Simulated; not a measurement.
trans-[CrF2(en)2]+ (C₄H₁₆CrF₂N₄⁺), relaxed as a quartet with UKS PBE-D4/def2-SVP, starting from the GFN2-xTB geometry. Force threshold 0.03 eV/Å.

Start:

```xyz
27

Cr    0.002   -0.001   -0.001
F     1.411   -0.373    1.119
F    -1.407    0.370   -1.121
N     1.354    1.189   -1.204
C     1.014    2.601   -0.990
C     0.794    2.810    0.504
N    -0.307    1.934    0.924
H     2.295    1.016   -0.842
H     1.369    0.999   -2.205
H     1.799    3.272   -1.358
H     0.084    2.807   -1.529
H     1.691    2.506    1.052
H     0.582    3.864    0.716
H    -1.184    2.299    0.549
H    -0.376    1.951    1.942
N    -1.256   -1.212    1.280
C    -1.552   -2.458    0.562
C    -0.259   -2.951   -0.076
N     0.212   -1.912   -1.000
H    -0.704   -1.432    2.112
H    -2.132   -0.792    1.592
H    -1.968   -3.225    1.226
H    -2.282   -2.228   -0.220
H     0.504   -3.082    0.697
H    -0.423   -3.907   -0.585
H    -0.407   -1.886   -1.813
H     1.145   -2.158   -1.330
```

Task: Estimate the energy that the relaxation releases and the steps that it takes.

Result: 0.19 eV, in 4 steps; 18 s on 8 threads of Arm Neoverse V2 on a shared host. No frequencies were taken in this run, so the end may be a saddle point.

Task: Does the start keep its bonding and symmetry?

Result: By distances, no bond broke or formed. The bond that changes most is Cr1–N19, from 2.17 to 2.10 Å (atoms count from 1). Point group D2 at the start, D2 at the end, both within 0.05 Å.

Task: Predict the relaxed structure.

Result: 
| atom | x (Å) | y (Å) | z (Å) |
| --- | --- | --- | --- |
| Cr1 | 0.001 | 0.000 | 0.000 |
| F2 | 1.410 | -0.372 | 1.122 |
| F3 | -1.409 | 0.371 | -1.121 |
| N4 | 1.331 | 1.112 | -1.186 |
| C5 | 1.024 | 2.549 | -0.981 |
| C6 | 0.755 | 2.773 | 0.502 |
| N7 | -0.335 | 1.858 | 0.920 |
| H8 | 2.261 | 0.873 | -0.805 |
| H9 | 1.325 | 0.880 | -2.189 |
| H10 | 1.840 | 3.211 | -1.338 |
| H11 | 0.114 | 2.778 | -1.574 |
| H12 | 1.653 | 2.507 | 1.098 |
| H13 | 0.515 | 3.838 | 0.703 |
| H14 | -1.244 | 2.164 | 0.535 |
| H15 | -0.414 | 1.833 | 1.947 |
| N16 | -1.221 | -1.140 | 1.273 |
| C17 | -1.526 | -2.417 | 0.581 |
| C18 | -0.255 | -2.904 | -0.104 |
| N19 | 0.228 | -1.830 | -1.006 |
| H20 | -0.631 | -1.302 | 2.105 |
| H21 | -2.089 | -0.678 | 1.580 |
| H22 | -1.922 | -3.190 | 1.273 |
| H23 | -2.310 | -2.201 | -0.174 |
| H24 | 0.541 | -3.083 | 0.648 |
| H25 | -0.438 | -3.858 | -0.641 |
| H26 | -0.386 | -1.737 | -1.832 |
| H27 | 1.181 | -2.035 | -1.336 |
Bond lengths: 4 × C–N 1.48 Å; 4 × Cr–N 2.10 Å; 2 × Cr–F 1.84 Å; 2 × C–C 1.52 Å; 8 × C–H 1.11 Å; 8 × H–N 1.03 Å.
